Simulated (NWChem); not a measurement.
System: AlNH6; SMILES of its parts N.[AlH3]

```xyz
8

Al     0.0000     0.0000    -0.8114
H      1.1200     1.1200    -1.0698
H      0.4099    -1.5299    -1.0698
H     -1.5299     0.4099    -1.0698
N      0.0000     0.0000     1.2784
H     -0.6726    -0.6726     1.6476
H     -0.2462     0.9188     1.6476
H      0.9188    -0.2462     1.6476
```
Atoms are numbered in this order, from 1.

All runs: NWChem. Pople sets run with spherical d functions. STO-3G and 3-21G are far too small for this property and stand as cheap habits. All runs use the structure optimised with B3LYP/6-31G* (spherical d). Vertical excitations in the gas phase; the lowest state need not have the same character in each row.

```
level                 basis functions  lowest excitation, singlet (eV)  oscillator strength of that lowest state  orbital gap (eV)  relative time
--------------------  ---------------  -------------------------------  ----------------------------------------  ----------------  -------------
PBE/3-21G, TDA                     34                             5.72                                     0.003              5.65              1
PBE/6-31G*, TDA                    44                             5.40                                     0.003              5.34              2
PBE/6-31+G*, TDA                   52                             4.72                                     0.008              4.69              3
PBE/def2-SVP, TDA                  62                             5.33                                     0.003              5.28              4
PBE/def2-SVPD, TDA                 92                             4.93                                     0.006              4.90              5
PBE/def2-TZVP, TDA                104                             5.01                                     0.002              4.97             10
PBE/aug-cc-pVDZ, TDA              104                             4.58                                     0.003              4.55             10
PBE/def2-TZVPD, TDA               134                             4.74                                     0.004              4.71             30
```

The last column is a rough cost ratio, cheapest run = 1.
